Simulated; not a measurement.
Gas-phase electronic energies from the program, PBE0-D4/def2-TZVP geometries. CCSD(T)/CBS is the MP2 limit (def2-TZVPP, def2-QZVPP) plus CCSD(T) − MP2 in def2-TZVPP, frozen cores. This one scheme is used for every species. DFT in def2-TZVPP. B3LYP here is the variant with VWN-RPA as its local correlation; programs differ in this. One conformer a species, not always the lowest.

`[BH2][Al]([CH3])[SiH2]F` + `CC` → `[BH2][Al]([CH3])[CH2]C` + `F[SiH3]`  (formal exchange of groups at the Al–Si bond)

| level | ΔE (kcal/mol) | difference from CCSD(T)/CBS |
| --- | --- | --- |
| r2SCAN-D4 | 4.7 | 1.7 |
| B3LYP-D4 | 4.3 | 1.3 |
| ωB97M-V | 2.1 | -0.9 |
| B2PLYP | 3.4 | 0.4 |
| r2SCAN | 4.9 | 1.9 |
| PBE0 | 6.4 | 3.4 |
| B3LYP | 4.8 | 1.8 |
| HF/def2-TZVPP | 3.2 | 0.2 |
| MP2/def2-TZVPP | 1.0 | -2.0 |
| SCS-MP2/def2-TZVPP | 1.4 | -1.6 |
| CCSD(T)/def2-TZVPP | 3.0 | 0.0 |
| HF/def2-QZVPP | 3.0 | 0.0 |
| MP2/def2-QZVPP | 0.9 | -2.1 |
| SCS-MP2/def2-QZVPP | 1.3 | -1.7 |
| HF/CBS(def2) | 3.0 | 0.0 |
| CCSD/CBS(def2) | 3.1 | 0.1 |
| CCSD(T)/CBS | 3.0 | 0 |

Largest T1 diagnostic among the species: 0.012.

From PBE to PBE0 (25 % exact exchange), in def2-TZVPP and without D4, ΔE moves by −1.0 kcal/mol.

CCSD(T)/CBS has its own doubt, a few kJ/mol and more with outer-core shells, so smaller differences from it don't rank the levels.

Wall times of runs on species here (5 to 15 atoms): PBE0-D4/def2-TZVPP single point (4 runs), 0.55 to 3.7 s each on 2 to 4 threads; CCSD(T)/def2-QZVPP single point (2 runs), 13 s to 4.8 min each on 2 threads. They ran on Arm Neoverse V1 or Intel Xeon Platinum 8581C (where recorded). Some hosts were shared, so the times are rough. The program was a development build.
